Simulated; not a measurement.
Reactions of CH$_{6}$AlGa, SMILES `[AlH2][CH2][GaH2]`.

Gas-phase electronic energies from the program, PBE0-D4/def2-TZVP geometries. CBS: MP2 limit from def2 TZ/QZ plus the TZ coupled-cluster correction, frozen cores. This one scheme is used for every species. For Ga outer-core shells are correlated without core-valence functions, which leaves a few kJ/mol of doubt a bond. Scalar relativity is left out up to krypton. One conformer a species, not always the lowest.

**Question.** Order these by ΔE at CCSD(T)/CBS, lowest first. (An estimate is asked.)
A. `[AlH2][CH2][GaH2]` + `OC[SiH](F)F` → `F[SiH](F)C[O][AlH2]` + `[CH3][GaH2]`
B. `[AlH2][CH2][GaH2]` + CH₃OH → `CO[CH2][AlH2]` + `[GaH3]`
C. `[AlH2][CH2][GaH2]` + `BN=C=C` → `C=C=[N][AlH2]` + `B[CH2][GaH2]`
D. `[AlH2][CH2][GaH2]` + `N[SiH2]S[SiH3]` → `N[SiH2][S][AlH2]` + `[SiH3][CH2][GaH2]`
E. `[AlH2][CH2][GaH2]` + CH₃NH₂ → `C[NH][GaH2]` + `[CH3][AlH2]`
F. `[AlH2][CH2][GaH2]` + `N[Si](O)([SiH3])[SiH3]` → `[OH][GaH][CH2][AlH2]` + `N[SiH]([SiH3])[SiH3]`

**Answer.** A (-117.5 kJ/mol), D (-54.3 kJ/mol), E (-42.1 kJ/mol), C (-12.7 kJ/mol), F (+21.5 kJ/mol), B (+123.5 kJ/mol).

Largest T1 diagnostic: 0.017, for `BN=C=C`.

Wall-clock times of runs on species here: PBE0-D4/def2-TZVP vibrational analysis (14 runs), 14 s to 3.6 min each. They ran on 2 to 4 threads of various AMD EPYC, Arm Neoverse and Intel Xeon processors (where recorded). Some shared hosts; development build.
